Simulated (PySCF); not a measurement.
C₄H₅BFN, SMILES C1[C@@H](B(C1)F)C#N. Atoms are numbered in the order given.

```xyz
12

N      2.7671     0.0848    -0.3998
C      1.6206     0.2268    -0.5056
C      0.1826     0.3637    -0.6077
C     -0.6791    -0.8628    -1.1012
C     -1.8070    -0.6426    -0.0389
B     -0.7636     0.2881     0.6783
F     -0.6004     0.7135     1.9101
H     -0.0690     1.2644    -1.1963
H     -0.1391    -1.8054    -0.9352
H     -0.9821    -0.8112    -2.1567
H     -2.6626    -0.0836    -0.4550
H     -2.1979    -1.5304     0.4797
```

The structure is a stationary point at B3LYP-D3(BJ)/def2-SVP. The structure was generated by enumeration; whether it is a known compound was not checked.

Two levels are set side by side: PBE/pcSseg-1 (PySCF) and PBE0/pcSseg-1 (PySCF). GIAO shifts against BF3 (¹¹B), CFCl3 (¹⁹F), NH3 (¹⁵N), TMS (¹H), TMS (¹³C) at the same level; non-relativistic, no solvent, atoms listed together averaged. Differences are taken from unrounded values.

```csv
quantity,PBE0,PBE,PBE minus PBE0
δ(¹⁵N) of N1 (ppm),308.3,305.3,-3.1
δ(¹³C) of C2 (ppm),123.2,118.8,-4.3
δ(¹³C) of C3 (ppm),26.7,28.8,2.1
δ(¹³C) of C4 (ppm),22.1,23.7,1.7
δ(¹³C) of C5 (ppm),25.3,26.8,1.5
δ(¹¹B) of B6 (ppm),43.7,44.2,0.5
δ(¹⁹F) of F7 (ppm),-9.8,-16.6,-6.7
δ(¹H) of H8 (ppm),2.63,2.74,0.11
"δ(¹H) of H11, H12 (ppm)",1.87,1.90,0.03
```

Rough cost on one machine, each run with all the roots and properties that it gave: PBE0 against PBE within a factor of 2.
